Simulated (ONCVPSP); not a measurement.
# Pseudopotential generation for cadmium: ONCV, LDA (Perdew-Wang 92), scalar-relativistic.

- Element: cadmium (Cd)
- Generator: ONCVPSP 4.0.1
- Type: optimised norm-conserving Vanderbilt (ONCV)
- Functional: LDA (Perdew-Wang 92)
- Relativity: scalar-relativistic
- Frozen core: [Kr]
- Valence charge: 12
- Reference configuration: 4d10 5s2
- Partial waves: 5s: rc 1.75 bohr, ncon 4, nbas 7, qcut 3 1/bohr, 2 projectors, debl 2.8 Ha; p scattering state at 0.25 Ha: rc 1.75 bohr, ncon 5, nbas 8, qcut 3.9 1/bohr, 2 projectors, debl 1.2 Ha; 4d: rc 1.90 bohr, ncon 3, nbas 7, qcut 7.5 1/bohr, 1 projector
- Local potential: polynomial inside 1.50 bohr (lpopt 2, dvloc0 -1 Ha)
- Core correction: Teter function, fcfact 3.75, rcfact 1.75

All-electron outer shells of the reference configuration (LDA (PZ), scalar-relativistic, ld1.x):

```
shell  level (eV)  outermost node (bohr)  outermost maximum (bohr)
   4p      -66.99                   0.43                      0.84
   4d      -11.90                   0.42                      0.98
   5s       -5.96                   1.07                      2.32
```

**Question.** Does this generation succeed?

**Answer.** No. ONCVPSP 4.0.1 stopped with "optimize: ERROR ps0norm > uunorm, code will stop": the continuity conditions at rc already need more norm inside rc than the all-electron wave has, so norm conservation cannot be met. It happened in the s channel.

Timing: the ONCVPSP run behind this lasted 0.77 s of wall time on one thread (processor not recorded).
